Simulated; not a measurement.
`CN[SiH](N)O` + NH₃ → `CN[SiH](N)N` + H₂O  (ligand exchange at the Si–O bond)

Isolated molecules relaxed with PBE0-D4/def2-TZVP; ΔE leaves out vibrations. CBS: MP2 limit from def2 TZ/QZ plus the TZ coupled-cluster correction, frozen cores. This one scheme is used for every species. DFT in def2-TZVPP. B3LYP here is the variant with VWN-RPA as its local correlation; programs differ in this. One conformer a species, not always the lowest.

**Question.** Is it downhill or uphill in electronic energy at CCSD(T)/CBS, and by how much? (Estimate.)

**Answer.** Computed: Uphill: ΔE = +0.49 eV.

**Question.** What do these levels give: PBE-D4, PBE0-D4, B3LYP-D4, ωB97X-V, PBE, B3LYP, HF/def2-TZVPP, MP2/def2-TZVPP, SCS-MP2/def2-TZVPP, CCSD/def2-TZVPP, CCSD(T)/def2-TZVPP, MP2/def2-QZVPP? (Best estimate.)

**Answer.** The calculation gave: PBE-D4 0.48, PBE0-D4 0.48, B3LYP-D4 0.52, ωB97X-V 0.52, PBE 0.50, B3LYP 0.55, HF/def2-TZVPP 0.59, MP2/def2-TZVPP 0.49, SCS-MP2/def2-TZVPP 0.52, CCSD/def2-TZVPP 0.52, CCSD(T)/def2-TZVPP 0.51, MP2/def2-QZVPP 0.48 eV.

Largest T1 diagnostic among the species: 0.010.

In def2-TZVPP, CCSD(T) changes the Hartree–Fock value by −0.09 eV (the triples alone add −0.01 eV) and MP2 changes it by −0.10 eV. The D4 term adds −0.03 eV with B3LYP and −0.02 eV with PBE0; it sums over pairs of atoms, weighted by their polarisabilities, and B3LYP, whose exchange is more repulsive, gets the larger term.

Wall-clock times of runs on species here (3 to 14 atoms): PBE0-D4/def2-TZVPP single point (4 runs), 0.2 to 3.5 s each; CCSD(T)/def2-TZVPP single point (4 runs), 0.3 s to 4.9 min each. They ran on 2 to 4 threads of AMD EPYC 7R13 or Arm Neoverse V1 (where recorded). Some hosts were shared with other jobs. The program was a development build.
